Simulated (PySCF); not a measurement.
Al(F)2(Me)(SH2) (CH₅AlF₂S), SMILES S.[CH3][Al]([F])[F] (of its parts, which are bonded in the computed structure), neutral, multiplicity 1.

The structure is a stationary point at B3LYP-D3(BJ)/def2-SVP. The structure was generated by enumeration; whether it is a known compound was not checked.

Method: PySCF with TDDFT-PBE/def2-SVPD.

Vertical excitations. Gas-phase values at a fixed geometry. State labels are in the subgroup Cs.

Computed lowest excited states:
```
state  symmetry  energy (eV)  λ (nm)      f                            main pairs
-----  --------  -----------  ------  -----  ------------------------------------
S1           A"         5.53     224  0.000                       HOMO→LUMO 100 %
S2           A'         5.81     213  0.036                      HOMO→LUMO+1 99 %
S3           A"         6.67     186  0.000                      HOMO−1→LUMO 99 %
S4           A'         6.90     180  0.068  HOMO−1→LUMO+1 79 %, HOMO→LUMO+2 20 %
S5           A'         6.97     178  0.002                      HOMO−2→LUMO 94 %
S6           A'         7.06     176  0.075  HOMO→LUMO+2 65 %, HOMO−1→LUMO+1 18 %
S7           A"         7.21     172  0.001                   HOMO−2→LUMO+1 100 %
S8           A'         7.25     171  0.003                      HOMO−3→LUMO 97 %
S9           A'         7.29     170  0.145                      HOMO→LUMO+3 84 %
S10          A"         7.49     165  0.000                   HOMO−3→LUMO+1 100 %
T1           A"         5.44     228      0                        HOMO→LUMO 99 %
T2           A'         5.67     219      0                      HOMO→LUMO+1 99 %
T3           A"         6.34     195      0                      HOMO−1→LUMO 98 %
T4           A'         6.56     189      0  HOMO→LUMO+2 58 %, HOMO−1→LUMO+1 39 %
```
Triplets are in the Tamm–Dancoff approximation, which puts them higher than full response would, so one can lie above its singlet here.
